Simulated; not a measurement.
Reactions of C$_{5}$H$_{12}$ClFNNb, SMILES `CC(C)(C)[N]=[Nb]([CH3])([F])[Cl]`.

Calculated with an electronic-structure code (gas phase, PBE0-D4/def2-TZVP geometries, no zero-point term in ΔE). CCSD(T)/CBS is the MP2 limit (def2-TZVPP, def2-QZVPP) plus CCSD(T) − MP2 in def2-TZVPP, frozen cores. This one scheme is used for every species. Functionals use def2-TZVPP. Elements past krypton have def2 core potentials. For In, Nb outer-core shells are correlated without core-valence functions, which leaves a few kJ/mol of doubt a bond. Each species was taken in one conformer, which may not be the lowest.

```json
{"reaction": "`CC(C)(C)[N]=[Nb]([CH3])([F])[Cl]` + CH₃OH → `C[O][Nb]([CH3])([F])=[N]C(C)(C)C` + HCl", "PBE-D4 (kJ/mol)": "18"}
{"reaction": "`CC(C)(C)[N]=[Nb]([CH3])([F])[Cl]` → `[CH3][Nb](=[NH])([F])[Cl]` + isobutene", "PBE-D4 (kJ/mol)": "111"}
{"reaction": "`CC(C)(C)[N]=[Nb]([CH3])([F])[Cl]` + `O=CO` → `CC(C)(C)OC=O` + `[CH3][Nb](=[NH])([F])[Cl]`", "PBE-D4 (kJ/mol)": "42"}
{"reaction": "`CC(C)(C)[N]=[Nb]([CH3])([F])[Cl]` + `[NH2][InH2]` → `CC(C)(C)[NH][InH2]` + `[CH3][Nb](=[NH])([F])[Cl]`", "PBE-D4 (kJ/mol)": "39"}
```

**Question.** Give the CCSD(T)/CBS values in the same order. (Estimate.)

**Answer.** The calculation gave: 20, 116, 42, 39 kJ/mol.

Largest T1 diagnostic: 0.020, for `[CH3][Nb](=[NH])([F])[Cl]`.

Wall-clock times of runs on species here: CCSD(T)/def2-QZVPP single point (4 runs), 0.95 s to 8 min each. They ran on 2 threads of AMD EPYC (where recorded), plus one NVIDIA H100 GPU for one of the runs. Some shared hosts and GPUs; development build.
